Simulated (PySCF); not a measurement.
# Molecular orbitals of CmC

r²SCAN at R = 2.055 Å; basis Cm ANO-RCC-VDZP, C ANO-RCC-VDZP; spin-free X2C with a Gaussian nucleus; PySCF 2.14. State: 2S+1 = 11, about 7.2 electrons in the 5f shell (Mulliken). Only the outer orbitals are listed, counted within each symmetry.

| spin | orbital | occ. | ε (eV) | on Cm (%) | main shells (%) |
| --- | --- | --- | --- | --- | --- |
| α | 11π | 1 | -5.11 | 42 | 58 C p, 28 Cm d, 11 Cm f |
| α | 19σ | 1 | -5.11 | 52 | 46 C p, 30 Cm s, 10 Cm f |
| α | 11π | 1 | -4.24 | 45 | 55 C p, 39 Cm d |
| α | 20σ | 1 | -4.06 | 90 | 53 Cm s, 33 Cm d, 9 C p |
| α | 6δ | 0 | -1.96 | 100 | 100 Cm d |
| α | 6δ | 0 | -1.95 | 100 | 98 Cm d |
| α | 12π | 0 | -1.29 | 95 | 66 Cm p, 30 Cm d |
| β | 10π | 1 | -3.78 | 40 | 60 C p, 19 Cm d, 18 Cm f |
| β | 10π | 0 | -2.70 | 50 | 50 C p, 30 Cm f, 19 Cm d |
| β | 18σ | 0 | -2.30 | 54 | 43 C p, 38 Cm f, 9 Cm p |
| β | 19σ | 0 | -1.77 | 98 | 77 Cm s, 13 Cm f |

**Question.** Which are the highest filled and the lowest empty level, where do they sit, and how wide is the gap?

**Answer.** Highest filled β 10π at -3.78 eV (in %: 60 C p, 19 Cm d, 18 Cm f); lowest empty β 10π at -2.70 eV (in %: 50 C p, 30 Cm f, 19 Cm d); the gap at r²SCAN is 1.08 eV. Both belong to one degenerate shell, split only by its one-sided filling, so this is no excitation gap.

```json
{
  "bond order (Mayer)": "2.26",
  "⟨S²⟩": "30.015",
  "charge on Cm (Mulliken, basis-dependent)": "0.41",
  "charge on Cm (Löwdin, basis-dependent)": "0.25",
  "dipole moment (positive dipole means Cm(−)C(+))": "-4.54 D"
}
```

Spin–orbit coupling is left out, which matters for elements this heavy, above all for dissociation energies. The state is the lowest single determinant that the PBE0 search found; with open d or f shells the true ground state can be another one.
